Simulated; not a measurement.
Values are calculated unless marked as measured or tabulated.
All-electron atom: Sg in [Rn] 5f14 6d4 7s2.

Level of theory: Dirac Kohn-Sham, LDA (Slater exchange, Perdew-Wang correlation), spin-unpolarised, spherical densities, finite nucleus; open shells are shared between the two j in proportion to 2j + 1; Fermi nuclear charge, rms radius 5.97 fm (estimated from 0.836 A^(1/3) + 0.57 fm) (a radial shooting solver on a logarithmic mesh with Libxc functionals).

Energy parts (eV):
| part | energy |
|---|---|
| total | -1108212.55 |
| kinetic | 1494059.45 |
| electron-nucleus | -2988618.53 |
| Hartree | 402922.31 |
| exchange-correlation | -16575.79 |

Orbitals (lengths in bohr, moments of r in powers of bohr; r(max) is where P^2 peaks):
orbital	occ.	eigenvalue (eV)	r(max)	<r^4>
1s1/2	2	-164999.4	0.006087	8.846e-08
2s1/2	2	-32649.96	0.03847	0.00001103
2p1/2	2	-31728.62	0.02597	5.931e-06
2p3/2	4	-23766.44	0.03694	0.00001510
3s1/2	2	-8602.289	0.1099	0.0003939
3p1/2	2	-8159.774	0.1005	0.0003222
3p3/2	4	-6259.319	0.1219	0.0006326
3d3/2	4	-5561.895	0.09253	0.0003854
3d5/2	6	-5215.131	0.09793	0.0004607
4s1/2	2	-2371.046	0.2433	0.007515
4p1/2	2	-2159.177	0.2377	0.007336
4p3/2	4	-1629.777	0.2776	0.01322
4d3/2	4	-1296.762	0.2637	0.01281
4d5/2	6	-1206.500	0.2743	0.01486
4f5/2	6	-767.6382	0.2260	0.01286
4f7/2	8	-741.7290	0.2306	0.01378
5s1/2	2	-574.9462	0.4887	0.1148
5p1/2	2	-483.4551	0.4954	0.1285
5p3/2	4	-338.2654	0.5726	0.2346
5d3/2	4	-204.5464	0.5983	0.3352
5d5/2	6	-183.4622	0.6215	0.3962
6s1/2	2	-90.0841	1.001	2.458
6p1/2	2	-60.4057	1.067	3.632
6p3/2	4	-35.2490	1.278	8.395
5f5/2	6	-31.3571	0.6980	1.397
5f7/2	8	-27.6484	0.7128	1.596
7s1/2	2	-7.0564	2.530	163.3
6d3/2	1.6	-4.8065	1.676	69.94
6d5/2	2.4	-3.4102	1.800	111.5

The highest occupied level is 6d5/2 at -3.410 eV. The electron density at the nucleus is 2.043e+07 e/bohr^3.

Time and hardware: the calculation behind this took 0.28 s of wall time on one thread (processor not recorded).
